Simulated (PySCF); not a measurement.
Cartesian coordinates in Å; atom numbers follow the order of the lines, from 1:
```xyz
14

Hf    0.0159    0.0020   -1.3173
C    -1.2153   -0.0895    0.8429
C    -0.4629    1.1114    0.8697
C     0.9095    0.7659    0.8781
C     1.0063   -0.6505    0.8734
C    -0.3061   -1.1781    0.8576
H    -2.3023   -0.1631    0.8073
H    -0.8680    2.1216    0.8701
H     1.7459    1.4642    0.8734
H     1.9313   -1.2257    0.8679
H    -0.5723   -2.2336    0.8448
I     2.5324    0.0037   -2.3567
I    -1.2017    2.1706   -2.4289
I    -1.2320   -2.1426   -2.4390
```

Geometry: PBE0-D3(BJ)/def2-SVP; GIAO absolute shieldings from PySCF 2.14, gas phase, scalar relativity only through the core potential, averaged over equivalent atoms.

At wB97X-D/pcSseg-1 (def2-TZVP on Hf, def2-TZVP on I) (300 basis functions, 2.9 min wall time on 1 thread of an Arm Neoverse V1, shared host):
```
           atoms  σ (ppm)
  C2/C3/C4/C5/C6     63.4
H7/H8/H9/H10/H11    24.49
```

Problem. What do these become at PBE0/pcSseg-1 (def2-TZVP on Hf, def2-TZVP on I)?

Solution. 
```
           atoms  σ at PBE0/pcSseg-1 (def2-TZVP on Hf, def2-TZVP on I)  change
  C2/C3/C4/C5/C6                                                  64.3    +0.9
H7/H8/H9/H10/H11                                                 24.40   -0.09
```

The largest change is at C2/C3/C4/C5/C6 (carbon bonded to 2 C, Hf, H). Cost: 300 basis functions, 2.8 min wall time on 1 thread of an Arm Neoverse V1, shared host.

Hf, I is described by an effective core potential, so it has no shielding of its own here; spin–orbit effects on the atoms bonded to it, which can be large, are absent, and the values of these neighbours are rough.
